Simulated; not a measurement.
Computed with an electronic-structure code on PBE0-D4/def2-TZVP structures; ΔE is electronic, products minus reactants. CCSD(T)/CBS is the MP2 limit (def2-TZVPP, def2-QZVPP) plus CCSD(T) − MP2 in def2-TZVPP, frozen cores. DFT in def2-TZVPP. B3LYP here is the variant with VWN-RPA as its local correlation; programs differ in this. Elements past krypton have def2 core potentials. For Sn outer-core shells are correlated without core-valence functions, which leaves a few kJ/mol of doubt a bond. Each species was taken in one conformer, which may not be the lowest.

Consider the formal exchange of groups at the Si–Sn bond: `[CH3][SnH]([AlH2])[SiH3]` + `C=C(C)O` → `C=C(C)[SiH3]` + `[CH3][SnH]([OH])[AlH2]`.

(1) Is it downhill or uphill in electronic energy at CCSD(T)/CBS, and by how much? (Best estimate.)

(2) What do these levels give: PBE0-D4, B2PLYP, PBE, PBE0, B3LYP, MP2/def2-TZVPP, SCS-MP2/def2-TZVPP, CCSD/def2-TZVPP, CCSD(T)/def2-TZVPP, MP2/def2-QZVPP, HF/CBS(def2), MP2/CBS(def2)? (Best estimate.)

Largest T1 diagnostic among the species: 0.013.

## Answers

(1) The program gave: Downhill: ΔE = -33.3 kJ/mol.

(2) The calculation gave: PBE0-D4 -9.9, B2PLYP -30.3, PBE -10.7, PBE0 -9.4, B3LYP -24.7, MP2/def2-TZVPP -33.6, SCS-MP2/def2-TZVPP -38.3, CCSD/def2-TZVPP -28.7, CCSD(T)/def2-TZVPP -28.7, MP2/def2-QZVPP -37.1, HF/CBS(def2) -34.3, MP2/CBS(def2) -38.2 kJ/mol.

Wall-clock times of runs on species here (10 to 13 atoms): PBE0-D4/def2-TZVPP single point (4 runs), 1.4 to 3.7 s each; CCSD(T)/def2-TZVPP single point (4 runs), 44 s to 3.9 min each. They ran on 2 to 4 threads of various Arm Neoverse and Intel Xeon processors. The hosts were shared, and the program was a development build.
